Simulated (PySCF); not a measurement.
Can point charges reproduce the dipole moment of `C=Cc1pcpc(C)p1`?

Coordinates (GFN2-xTB, Å) and charges (e) from the PBE0/pcSseg-1 density (PySCF):

```tsv
atom	x	y	z	Mulliken	IAO	Hirshfeld	ESP-fitted
C1	-3.500	-0.451	0.253	-0.1363	-0.2981	-0.0899	-0.3222
C2	-2.269	-0.892	0.010	-0.1287	-0.1345	-0.0611	-0.2259
C3	-1.048	-0.099	0.066	-0.6674	-0.4360	-0.1117	+0.3335
P4	-1.215	1.605	0.437	+0.5168	+0.4204	+0.1289	-0.2001
C5	0.388	2.245	0.443	-0.6838	-0.6245	-0.1705	-0.0477
P6	1.982	1.631	0.181	+0.5088	+0.4125	+0.1108	-0.2373
C7	1.779	-0.064	-0.180	-0.7673	-0.4314	-0.1013	+0.4068
C8	3.071	-0.797	-0.465	-0.1782	-0.4171	-0.1270	-0.5219
P9	0.369	-1.076	-0.273	+0.5504	+0.3943	+0.1134	-0.3284
H10	-3.694	0.576	0.521	+0.1456	+0.1537	+0.0380	+0.1638
H11	-4.354	-1.104	0.191	+0.1258	+0.1606	+0.0536	+0.1659
H12	-2.124	-1.936	-0.251	+0.1180	+0.1485	+0.0397	+0.1694
H13	0.395	3.309	0.674	+0.1830	+0.1814	+0.0417	+0.1710
H14	3.772	-0.684	0.362	+0.1423	+0.1595	+0.0471	+0.1561
H15	3.551	-0.395	-1.358	+0.1446	+0.1607	+0.0477	+0.1563
H16	2.889	-1.860	-0.623	+0.1264	+0.1500	+0.0405	+0.1606
```

Question: What dipole does each set of charges give (1 e·Å = 4.803 D), and what does the density give?

Answer: The full density gives (0.12, -0.38, -0.10) D, 0.41 D in size; dipole vectors point from the negative to the positive end.

| scheme | μx | μy | μz | size (D) | share of the full size (%) | angle to the full dipole (°) |
| --- | --- | --- | --- | --- | --- | --- |
| Mulliken | 0.12 | -0.49 | -0.12 | 0.52 | 128 | 4 |
| IAO | 0.30 | -0.23 | -0.09 | 0.39 | 96 | 33 |
| Hirshfeld | 0.29 | -0.03 | -0.04 | 0.30 | 73 | 65 |
| ESP-fitted | 0.16 | -0.37 | -0.10 | 0.41 | 101 | 5 |

Question: Which set comes closest?

Answer: Length of the difference vector: ESP-fitted 0.04 D, Mulliken 0.12 D, IAO 0.22 D, Hirshfeld 0.39 D. Closest: ESP-fitted. ESP charges are fitted to the potential around the molecule, whose slowest-falling term is the dipole's. 

Question: What is left for the Hirshfeld atoms' own dipoles?

Answer: The shares of the density sum to the whole, so what Σ q r misses lies in dipoles about the nuclei. The atomic dipoles sum to (0.12, -0.38, -0.10) − (0.29, -0.03, -0.04) = (-0.17, -0.35, -0.06) D, 0.39 D in size.

Question: With the origin at the mean of the coordinates, (0.000, 0.001, -0.001) Å, which are the largest single terms, by size, of the Mulliken dipole along the direction of the full one?

Answer: C5 +6.76, P4 -4.85, P9 +3.09, H13 -2.72, C7 -2.37 D; all 16 atoms together +0.52 D. The single terms depend on the origin, their sum doesn't.

Question: Give the size of the full dipole in other units.

Answer: 0.41 D = 0.160 au = 0.085 e·Å = 1.36 × 10⁻³⁰ C·m.

Isolated species at its GFN2-xTB geometry (one conformer only). GFN2-xTB frequencies show an imaginary mode (24i cm⁻¹), so this geometry is no minimum at that level.

The values belong to the conformer `[CH2:1]=[CH:2][c:3]1[p:4][cH:5][p:6][c:7]([CH3:8])[p:9]1`: C1–C2–C3–P4 -2°.

Run time: the PBE0/pcSseg-1 NMR shielding run behind this (16 atoms in its input) took 50 s of wall time on one thread of Arm Neoverse V1, with a peak memory of 0.95 GiB. The host was shared with other jobs, which can slow a run.
